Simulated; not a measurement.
Exchange-correlation energy per electron (eV) across the periodic table, ions of charge +2 in their NIST ground configurations, period by period with the f blocks last; some elements are not shown. Method: scalar-relativistic Kohn-Sham, PBEsol, spin-polarised, spherical densities, finite nucleus; open shells are filled with parallel spins first (spin-orbit coupling, left out, can overturn this in heavy ions); Fermi nuclear charge, rms radius of each element as measured or else 0.836 A^(1/3) + 0.57 fm; computed with a radial shooting solver on a logarithmic mesh with Libxc functionals.

Be -29.69  B -28.16  C -28.50  N -30.06  O -32.33  F -35.04  Ne -37.00
Mg -42.20  Al -43.28  Si -44.41  P -45.63  S -46.97  Cl -48.42  Ar -49.70
K -51.10  Ca -52.59  Sc -53.91  Ti -55.31  V -56.79  Cr -58.34  Mn -59.95  Fe -61.37  Co -62.86  Ni -64.41  Cu -66.02  Zn -67.68  Ga -68.99  Ge -70.25  As -71.48  Se -72.73  Br -73.99  Kr -75.17
Rb -76.38  Sr -77.61  Zr -79.86  Nb -81.04  Mo -82.24  Tc -83.46  Ru -84.61  Rh -85.78  Pd -86.98  Ag -88.21  Cd -89.46  In -90.53  Sn -91.58  Sb -92.60  Te -93.64  I -94.69  Xe -95.69
Cs -96.71  Ba -97.74  Lu -116.4  Hf -117.7  Ta -118.9  W -120.0  Re -121.2  Os -122.4  Ir -123.6  Pt -124.7  Au -125.9  Hg -127.1  Tl -128.2  Pb -129.4  Bi -130.4  Po -131.5  At -132.6  Rn -133.7
Fr -134.8  Ra -135.9  Lr -154.4  Rf -155.6  Db -156.9  Sg -158.2  Bh -159.5  Hs -160.9
La -98.70  Ce -100.0  Pr -101.3  Nd -102.5  Pm -103.7  Sm -105.0  Eu -106.3  Gd -107.4  Tb -108.8  Dy -110.0  Ho -111.3  Er -112.6  Tm -113.9  Yb -115.3
Ac -137.0  Th -138.1  Pa -139.3  U -140.6  Np -141.8  Pu -143.0  Am -144.2  Cm -145.5  Bk -146.7  Cf -148.0  Es -149.2  Fm -150.5  Md -151.9  No -153.2

Run times: 103 timed runs behind this took 0.04 to 2.6 s of wall time each (median 0.22 s), on one thread (processor not recorded).
